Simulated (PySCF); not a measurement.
Species: C5H2F4O2.
SMILES with atom numbers: `[O:1]=[C:2]1[O:3][C@@H:4]([C:5]([F:6])([F:7])[F:8])[CH:9]=[C:10]1[F:11]` (hydrogens: H12 on C4; H13 on C9)

Structure used (GFN2-xTB), in Å, numbered top down from 1:
```
atom  x, y, z in Å
O1     2.5626   -0.1654    1.5491
C2     1.6655   -0.1340    0.7732
O3     0.5565   -0.9240    0.8528
C4    -0.3381   -0.6520   -0.2003
C5    -1.6700   -0.1280    0.3820
F6    -2.5139    0.1912   -0.6076
F7    -1.4901    0.9666    1.1186
F8    -2.2759   -1.0353    1.1407
C9     0.3246    0.3928   -1.0453
C10    1.4793    0.6986   -0.4590
F11    2.3835    1.5747   -0.8477
H12   -0.5655   -1.5808   -0.7413
H13   -0.1229    0.7960   -1.9330
```

Method: TDDFT PBE0/def2-SVPD, vertical, gas phase, core orbitals frozen in the response in PySCF 2.14.0, density-fitted response routines.

Orbital energies (eV): HOMO-3 -11.46, HOMO-2 -9.97, HOMO-1 -9.06, HOMO -8.99, LUMO -2.19, LUMO+1 0.34, LUMO+2 0.71.

Among the lowest singlets, which states do these configurations lead, and at what energies: HOMO-2→LUMO, HOMO→LUMO+1, HOMO→LUMO, HOMO-3→LUMO, HOMO-1→LUMO?

```csv
state,leading configuration,weight,Δε (eV),E (eV),E − Δε (eV),f,other configurations
S1,HOMO-1→LUMO,0.86,6.88,5.00,-1.88,0.0001,H→L (11%)
S2,HOMO→LUMO,0.84,6.80,6.31,-0.50,0.279,H-1→L (11%)
S3,HOMO-2→LUMO,0.97,7.78,6.73,-1.05,0.020,–
S4,HOMO-3→LUMO,0.93,9.28,7.52,-1.76,0.0018,–
S5,HOMO→LUMO+1,0.81,9.33,8.08,-1.25,0.0090,H→L+2 (13%)
```

E − Δε runs from -1.88 to -0.50 eV. By orbital difference alone the order would be S2, S1, S3, S4, S5. Δε is the difference of the two orbital energies.

H and L stand for HOMO and LUMO. The other states: S6 8.26 eV, f 0.0027, H-1→L+4 (41%), H-1→L+1 (19%).

Pair triplets and singlets of the same leading configuration (75% or more in both) and give the splittings.

```
configuration  triplet  E(T) (eV)  singlet  E(S) (eV)  E(S) − E(T) (eV)
    HOMO→LUMO       T1       3.95       S2       6.31             +2.35
  HOMO-1→LUMO       T2       4.53       S1       5.00             +0.46
```

The 2 triplets are Tamm–Dancoff values, the singlets full response.

Summed over the main configurations (up to three a state, each over 8%) of all 6 singlets, the electron leaves HOMO with weight 1.89, HOMO-1 with weight 1.57, HOMO-2 with weight 0.97 and HOMO-3 with weight 0.93.

Timing: the TDDFT PBE0/def2-SVPD run behind this (13 atoms in its input) needed 2.8 min of wall time on one thread (processor not recorded).
